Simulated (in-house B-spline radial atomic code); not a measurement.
**RPA and G0W0 on PBE0: Mt IV (Mt3+)**

Configuration [Rn] 5f14 6d5 7s1, highest spin, mean-field start PBE0. Computed with a B-spline radial code for spherical atoms: all electrons, scalar-relativistic (spin-free one-electron X2C), finite nucleus, each spin shell either full or empty, empty states to l = 9 with an (l + 1/2)⁻⁴ tail; G0W0 by contour deformation at full frequency.

The configuration is carried over from the isoelectronic series.

Without the two-electron picture change, the correlation of inner shells comes somewhat too large for so heavy an element.

RPA overbinds a lone outer s electron by self-correlation, and G0W0 tends to as well.

Command:
```bash
python run_gw.py task.json out
```
Settings (radii: box in bohr, nucleus in fm):
```
Z                        109
electrons                106
configuration            [Rn] 5f14 6d5 7s1
hamiltonian              x2c
method                   pbe0
lmax                     9
rms_radius               6.01962
spin_polarised           True
box_radius               14.14
intervals                67
ion_configuration        [Rn] 5f14 6d5
```

Run time, properties included: 24 s on 1 thread of Arm Neoverse V1, with other jobs on the host.

Energies (hartree):

```json
{"term": "mean-field total", "value": "-43682.29936"}
{"term": "Hartree-Fock functional on these orbitals", "value": "-43669.16716"}
{"term": "direct second order", "value": "-11.508"}
{"term": "second-order exchange", "value": "2.7858"}
{"term": "SOSEX correction", "value": "2.6457"}
```

Question: What is the RPA correlation energy, and what remains with SOSEX?

Answer: RPA gives -10.195 hartree (-2.62 eV per electron); RPA + SOSEX gives -7.5497, and the second-order doubles -8.7227 hartree (no singles). SOSEX takes back 26 % of the RPA value.

Quasi-particle levels (eV):

| level | occupied | mean field | Σx - vxc | Σc | QP weight | G0W0 |
| --- | --- | --- | --- | --- | --- | --- |
| 7s up | yes | -36.95 | -2.73 | ? | ? | ? |
| 6d up | yes | -38.93 | -4.45 | -0.38 | 0.949 | -43.76 |
| 6p down | yes | -84.59 | -6.16 | 0.26 | 0.923 | -90.49 |
| 5f down | yes | -85.46 | -9.99 | 3.40 | 0.901 | -92.05 |
| 6d down | no | -31.29 | 6.61 | -3.33 | 0.949 | -28.014 |

G0W0 = mean field + (Σx - vxc) + Σc, with Σc (partial-wave tail included) taken at the quasi-particle energy. Only the outer levels were computed.

Question: Where does G0W0 put 7s up?

Answer: At -41.14 eV, with Σc = -1.45 eV and a quasi-particle weight of 0.963.

Question: What does it cost to remove one electron (to [Rn] 5f14 6d5) by differences of total energies, each species on its own start (correlation terms add to the Hartree-Fock functional)?

Answer: PBE0 40.30 eV, Hartree-Fock functional 39.26 eV, + RPA 40.89 eV, + RPA + SOSEX 40.34 eV, + second order 41.39 eV.
